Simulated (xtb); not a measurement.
C$_{6}$H$_{14}$AlO$_{2}$, sextet, at a GFN2-xTB geometry of the parent state (such geometries of metal compounds can be far from the true shape) (a higher spin typed on purpose: this radical has an odd number of electrons and a doublet ground state, so the sextet is an excited state; xtb's thermal smearing leaves some levels fractionally filled here).

xtb was given this input:
```
$ xtb mol.xyz --gfn 1 --chrg 0 --uhf 5 --json

# file mol.xyz
23

Al    -0.06489000     0.07302100    -0.02164304
O     -0.74167654    -0.06797055     1.48959386
C     -1.34465538    -0.24542795     2.74564705
C     -0.78590050    -1.50056456     3.41016958
C     -2.85912552    -0.33458999     2.58033630
H     -1.09825445     0.63133145     3.36187800
H     -1.01834050    -2.37111511     2.80068553
H     -1.21833972    -1.62994522     4.39941019
H      0.29471361    -1.42029144     3.50172023
H     -3.23045922     0.56210354     2.08971305
H     -3.10940379    -1.19546240     1.96417409
H     -3.34096176    -0.43557428     3.54988716
O      0.65408158     0.53404850    -1.44728820
C      1.31114141     0.86830031    -2.64279541
C      1.03030390    -0.19881636    -3.69715278
C      2.80849146     1.01122591    -2.38542695
H      0.90903608     1.83231394    -2.98664233
H      1.41972441    -1.15698343    -3.36006985
H      1.50101617     0.06744395    -4.64045946
H     -0.04219118    -0.29480770    -3.84904116
H      2.98151368     1.76371456    -1.61958686
H      3.21151133     0.06291010    -2.03652311
H      3.32323263     1.30570156    -3.29689835
```

### Question
Predict the total energy from GFN1-xTB in xtb.

### Answer
-30.3417 Eh

### Question
What is the computed dipole moment (GFN1-xTB)?

### Answer
1.79 D

### Question
What is the computed partial charges in atom order (GFN1-xTB)?

### Answer
Al1 0.53, O2 -0.44, C3 0.30, C4 -0.03, C5 -0.03, H6 0.02, H7 -0.02, H8 -0.01, H9 -0.01, H10 -0.02, H11 -0.01, H12 -0.02, O13 -0.44, C14 0.30, C15 -0.03, C16 -0.03, H17 0.02, H18 -0.02, H19 -0.01, H20 -0.01, H21 -0.02, H22 -0.01, H23 -0.02
